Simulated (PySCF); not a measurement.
Choosing a molecule for a target property.

Species are written as SMILES; each is one conformer at its optimised geometry, gas phase, non-relativistic unless stated. Electronic properties by PySCF.

The conformers computed, where there is a choice (atom-mapped SMILES and torsion angles):
- `[CH2:1]=[CH:2][CH:3][S:4](=[O:5])(=[O:6])[CH:7]=[CH2:8]`: C1–C2–C3–S4 -179°, C2–C3–S4–O5 -12°, C3–S4–C7–C8 109°
- `[CH3:1][C@@H:2]([F:3])/[CH:4]=[CH:5]/[CH:6]=[C:7]/[O-:8]`: C1–C2–C4–C5 135°, C4–C5–C6–C7 178°
- `[O+:1]=[CH:2][C@@H:3]1[C@H:4]([F:5])[C:6]12[CH2:7][CH2:8]2`: O1–C2–C3–C4 56°

**Question.** Wanted: isotropic g value between 2.002 and 2.004 (unrestricted B3LYP/pcH-1, mean-field spin–orbit) and smallest rotational constant above 1.3 GHz (GFN2-xTB), at GFN2-xTB geometries. Which candidate meets both?
A. `[C@@H]1(C=[O+])[C@@H](C21CC2)F` [radical]
B. `O=S([CH]C=C)(=O)C=C` [radical]
C. `F[C]1C=CC=C1` [radical]
D. `C[C@@H](F)/C=C/C=[C]/[O-]` [radical]

**Answer.** C. Computed values:
| species | isotropic g value | smallest rotational constant |
| --- | --- | --- |
| C[C@@H](F)/C=C/C=[C]/[O-] [radical] | 2.00187 | 0.628 GHz |
| O=S([CH]C=C)(=O)C=C [radical] | 2.00244 | 1.035 GHz |
| F[C]1C=CC=C1 [radical] | 2.00322 | 2.529 GHz |
| [C@@H]1(C=[O+])[C@@H](C21CC2)F [radical] | 2.00462 | 1.566 GHz |

Timing: 4 timed runs behind this (inputs of 10 to 15 atoms) needed 28 to 93 s of wall time each, on one thread of various AMD EPYC, Arm Neoverse and Intel Xeon processors. The hosts were shared, so the times are rough.
